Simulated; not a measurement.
Input:

Input:
```yaml
crystal:
  periodic: [false, false, false]
  atoms:
    - {symbol: Zn, position_ang: [-0.00000000, -0.00000000, -1.19207630]}
    - {symbol: Br, position_ang: [0.00000000, 0.00000000, 1.02177969]}
basis:
  gaussian:
    orbitals: def2-TZVP
hamiltonian:
  xc: {name: HF}
total_charge: 1
relax: {f_tol: 0.003, max_steps: 100}
```

Q: What final total energy does it print?

A: -4349.96741 Eh (HF/def2-TZVP). The basis has 96 functions.
